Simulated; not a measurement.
A set of 12 reactions (group exchange), with CCSD(T)/CBS values in kJ/mol:

```json
{"reaction": "`OBN[SiH3]` + `[SiH2]1SS1` → `OB[SiH]1SS1` + `N[SiH3]`", "ΔE": "127.4"}
{"reaction": "`C=C(F)[SiH2]Cl` + `OC(F)CF` → `C=C(F)[SiH2]O` + `FCC(F)Cl`", "ΔE": "19.2"}
{"reaction": "`[CH3][Al]([F])[I]` + `CC=O` → `C[C](=O)[Al]([CH3])[F]` + HI", "ΔE": "185.1"}
{"reaction": "`C[O][Sn]([F])([CH2][Si](C)(C)C)[O]C` + `C[O][GeH3]` → `C[O][GeH2][CH2][Si](C)(C)C` + `C[O][SnH]([F])[O]C`", "ΔE": "18.3"}
{"reaction": "`C=NC[TeH]` + `C[SiH3]` → `C[SiH2][TeH]` + `C=NC`", "ΔE": "-93.6"}
{"reaction": "`N=C=C[SiH3]` + `C[O][GeH2][OH]` → `[OH][GeH2][O][SiH3]` + `CC=C=N`", "ΔE": "-141.9"}
{"reaction": "`B[Se]CF` + `[SiH3][SiH3]` → `B[Se][SiH2][SiH3]` + `CF`", "ΔE": "-101.5"}
{"reaction": "`[AlH2][SiH2][SiH2]Cl` + `[CH3][SnH3]` → `[CH3][SnH2][AlH2]` + `[SiH3][SiH2]Cl`", "ΔE": "-5.8"}
{"reaction": "`BrB1CN1` + SiH₄ → `[SiH3]B1CN1` + HBr", "ΔE": "71.0"}
{"reaction": "`C[Si@@H](Cl)S[Si@@H](F)Cl` + `BC` → `BC[SiH](F)Cl` + `C[SiH](S)Cl`", "ΔE": "46.0"}
{"reaction": "`[GeH3][CH]1O[SiH2]O1` + `C[SiH2]C` → `C[SiH2][CH2][GeH3]` + `C1O[SiH2]O1`", "ΔE": "-22.7"}
{"reaction": "`[SnH3][CH2]C1=CC1` + `C#CCCl` → `C#C[CH](Cl)[SnH3]` + `CC1=CC1`", "ΔE": "3.3"}
```

Gas-phase electronic energies from the program, PBE0-D4/def2-TZVP geometries. CBS: MP2 limit from def2 TZ/QZ plus the TZ coupled-cluster correction, frozen cores. This one scheme is used for every species. Functionals use def2-TZVPP. B3LYP here is the variant with VWN-RPA as its local correlation; programs differ in this. Elements past krypton have def2 core potentials. For Br, Ge, I, Se, Sn, Te outer-core shells are correlated without core-valence functions, which leaves a few kJ/mol of doubt a bond. Scalar relativity is left out up to krypton. One conformer a species, not always the lowest. Close contacts that the SMILES don't draw, and that count in the energies: Cl···Al 2.53 Å in `[AlH2][SiH2][SiH2]Cl`.

(1) Give the mean, mean absolute and largest difference (level minus CCSD(T)/CBS, kJ/mol) for: PBE0-D4, ωB97M-V, B2PLYP, PBE, r2SCAN, PBE0, B3LYP, MP2/def2-TZVPP, SCS-MP2/def2-TZVPP, CCSD/def2-TZVPP, HF/def2-QZVPP, MP2/def2-QZVPP, MP2/CBS(def2), CCSD/CBS(def2). (Best estimate.)

The largest T1 diagnostic in the set is 0.015, for `OB[SiH]1SS1` (customary mark 0.02).

CCSD(T)/CBS is a level of theory with its own doubt, and the functionals carry their triple-zeta basis error, so these figures describe this set and don't rank the functionals.

Answers

(1) The calculation gave: 
```tsv
level	mean	mean absolute	largest
PBE0-D4	1.4	4.8	11.4
ωB97M-V	1.3	3.5	8.4
B2PLYP	0.8	2.7	7.9
PBE	1.7	7.9	17.6
r2SCAN	2.3	3.6	8.9
PBE0	1.1	4.8	11.1
B3LYP	0.4	4.5	12.8
MP2/def2-TZVPP	1.5	2.4	9.5
SCS-MP2/def2-TZVPP	0.7	2.9	8.3
CCSD/def2-TZVPP	-0.3	2.6	-6.0
HF/def2-QZVPP	-1.3	9.6	-23.8
MP2/def2-QZVPP	1.1	3.3	8.9
MP2/CBS(def2)	0.9	4.2	11.1
CCSD/CBS(def2)	-0.8	2.0	-5.2
```

Wall times of runs on species here (2 to 28 atoms): PBE0-D4/def2-TZVPP single point (48 runs), 0.35 to 5.5 s each on 2 to 11 threads, plus one NVIDIA H100 GPU for 6 of the runs; B97M-V/def2-TZVPP single point (37 runs), 0.9 to 15 s each on 2 to 11 threads, plus one NVIDIA H100 GPU for 2 of the runs; CCSD(T)/def2-QZVPP single point (7 runs), 2.6 s to 5.6 min each on 2 to 4 threads, plus one NVIDIA H100 GPU for one of the runs; MP2/def2-QZVPP single point (39 runs), 4 to 32 s each on 2 to 11 threads, plus one NVIDIA H100 GPU for 6 of the runs; CCSD(T)/def2-TZVPP single point (48 runs), 0.8 s to 6.7 min each on 2 to 11 threads, plus one NVIDIA H100 GPU for 6 of the runs; PBE0-D4/def2-TZVP vibrational analysis (35 runs), 3.5 s to 3.6 min each on 2 to 4 threads. They ran on various AMD EPYC, Arm Neoverse and Intel Xeon processors (where recorded). Some hosts and some GPUs were shared, so the times are rough. The program was a development build.
